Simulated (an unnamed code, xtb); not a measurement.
## Relative energy of two isomers of C4H2N2OSe

Structure I: `N#Cc1ncc([SeH])o1`, a singlet. Structure II: `N#Cc1nc[se]c1O`, a singlet. Both are isolated molecules in the gas phase, relaxed with PBE0-D3(BJ)/def2-SVP; the shapes shown needn't be the lowest conformers.

I (Å):

```xyz
10

C    -1.3406    0.6165    1.3833
C    -0.4379    1.2939    0.5169
C     1.2355    2.1094   -0.4674
C     0.1280    2.4296   -1.2080
N    -2.0747    0.0654    2.0895
N     0.8515    1.3891    0.6294
O    -0.9481    1.9098   -0.5674
Se   -0.1022    3.4910   -2.7384
H     2.2750    2.3545   -0.6741
H    -0.7080    2.4124   -3.5396
```

II (Å):

```yaml
atoms:
  - { symbol: C, position_ang: [-1.3794, 0.2382, -0.1938] }
  - { symbol: C, position_ang: [-0.3642, 1.2393, -0.2012] }
  - { symbol: C, position_ang: [1.5043, 2.1619, 0.5750] }
  - { symbol: C, position_ang: [-0.3719, 2.2853, -1.1058] }
  - { symbol: N, position_ang: [-2.2138, -0.5667, -0.2031] }
  - { symbol: N, position_ang: [0.6689, 1.2006, 0.6992] }
  - { symbol: O, position_ang: [-1.3047, 2.4559, -2.0349] }
  - { symbol: Se, position_ang: [1.1098, 3.3895, -0.8100] }
  - { symbol: H, position_ang: [2.3907, 2.3028, 1.1978] }
  - { symbol: H, position_ang: [-1.1413, 3.2386, -2.5712] }
```

Quicker runs give these differences E(II) − E(I): GFN2-xTB +2.1 kcal/mol; HF/STO-3G +8.4 kcal/mol (at GFN2-xTB geometries); r2SCAN-D4/def2-SVP −5.3 kcal/mol (at GFN2-xTB geometries).

Q: Estimate which is lower in electronic energy at CCSD(T)/def2-SVP + ΔMP2/def2-TZVPP, and by roughly how much.

A: Not settled: CCSD(T)/def2-SVP + ΔMP2/def2-TZVPP gives E(II) − E(I) = −5.2 kcal/mol, but this leans on the basis-set step: CCSD(T) alone gives −0.3 kcal/mol.

How the difference moves with the method:

| level | geometry | E(II) − E(I) (kcal/mol) | departure from the last row (kcal/mol) | job, with rough time for the two |
| --- | --- | --- | --- | --- |
| GFN2-xTB | GFN2-xTB | +2.1 | +7.3 | optimisation |
| HF/STO-3G | GFN2-xTB | +8.4 | +13.6 | single point, 0.54 s |
| r2SCAN-D4/def2-SVP | GFN2-xTB | −5.3 | −0.1 | single point, 3.8 s |
| PBE0-D3(BJ)/def2-SVP | PBE0-D3(BJ)/def2-SVP | −3.3 | +1.9 | optimisation, 52 s |
| HF/def2-SVP | PBE0-D3(BJ)/def2-SVP | +1.9 | +7.1 | part of the CCSD(T) run |
| MP2/def2-SVP | PBE0-D3(BJ)/def2-SVP | −1.6 | +3.6 | part of the CCSD(T) run |
| CCSD(T)/def2-SVP | PBE0-D3(BJ)/def2-SVP | −0.3 | +4.9 | single point |
| CCSD(T)/def2-SVP + ΔMP2/def2-TZVPP | PBE0-D3(BJ)/def2-SVP | −5.2 |  | single point, 83 s |

As drawn, II has 2 C∷Se, 1 C–O, 1 O–H in place of 1 C–Se, 2 C∷O, 1 Se–H (∷ is an aromatic bond).

GFN2-xTB, HF/STO-3G, HF/def2-SVP put the two in the other order. CCSD(T)/def2-SVP finds them nearly level. The largest departure from CCSD(T)/def2-SVP + ΔMP2/def2-TZVPP is that of HF/STO-3G, 13.6 kcal/mol. The last row adds to CCSD(T) the change of the MP2 difference between the two basis sets, here −4.9 kcal/mol, a large step that makes the value less sure.

With thermal terms from frequencies at re-optimised GFN2-xTB minima (ideal gas, soft modes damped towards free rotors, one conformer each, 298.15 K, 1 atm): on the last row, ΔE + ΔZPE = −4.0, ΔH = −3.9, ΔG = −3.7 kcal/mol.

The correlated steps freeze 16 core orbitals; the filled d shell of Se is correlated, in a basis made for valence electrons. Codes used: unnamed code, xtb 6.7.1; the last row on 4 threads of Arm Neoverse V1 on a shared host.

Wall-clock times with 10 atoms in the input: unnamed code (10 runs), 0.26 to 34 s each. They ran on 4 threads of Arm Neoverse V1. Each time covers all that its run computed. The machines were shared with other jobs. The unnamed code was a development build.
